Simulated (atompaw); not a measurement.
**PBE PAW (atompaw) dataset for molybdenum, scalar-relativistic all-electron reference.**

molybdenum, PAW, made with atompaw 4.2.0.5 (PBE, scalar-relativistic). Core [Ar] 3d10, reference 4s2 4p6 4d5 5s1 5p0. Waves: 4s (bound): rc 1.50 bohr; 5s (bound): rc 1.95 bohr; 4p (bound): rc 1.95 bohr; 5p (bound, empty): rc 1.80 bohr; 4d (bound): rc 1.60 bohr; 4d channel at 0.05 Ry: rc 1.60 bohr. Local part: vpsmatchnc scheme with l = 3 at 0 Ry, radius 1.45 bohr. Core correction: smooth core density matched at 1.20 bohr. Augmentation charge: besselshape compensation charge, radius 1.80 bohr; PAW radius 1.95 bohr; waves and projectors: custom polynom gramschmidtortho.

All-electron outer shells of the reference configuration (PBE, scalar-relativistic, ld1.x):

| shell | level (eV) | outermost node (bohr) | outermost maximum (bohr) |
| --- | --- | --- | --- |
| 3p | -379.25 | 0.17 | 0.38 |
| 3d | -220.98 | – | 0.32 |
| 4s | -64.35 | 0.51 | 0.99 |
| 4p | -38.49 | 0.52 | 1.08 |
| 5s | -4.09 | 1.34 | 2.93 |
| 4d | -3.75 | 0.53 | 1.38 |
| 5p | -1.04 | 1.54 | 4.11 |

What the tests gave:

- Cutoffs needed: 35 Ry and 55 Ry (the cutoffs (Ry, on a coarse ladder) from which the occupation-weighted sum of valence levels, in a spherical-Bessel basis at the reference potential, stays within 10 and 1 mRy of its value at 400 Ry)
- Ghost test: ghost states, extra bound levels that the all-electron valence spectrum of the same l lacks: p at -99.4 eV, s at -86.5 eV; a true bound ghost makes a file unfit for plane-wave use (spherical-Bessel basis up to 400 Ry, 20 bohr box)
- Lowest eigenvalue of the overlap operator: 0.56 (s channel)
- Overlap eigenvalues printed by atompaw (projector basis): 0.387, 0.659, 2.95, 5.26, 73.4, 5.6e+03
- Share of each valence orbital outside the PAW sphere: 4s 3 %, 5s 93 %, 4p 7 %, 5p 98 %, 4d 42 %

Generation and tests took about 8.5 s on one core of a shared server CPU.
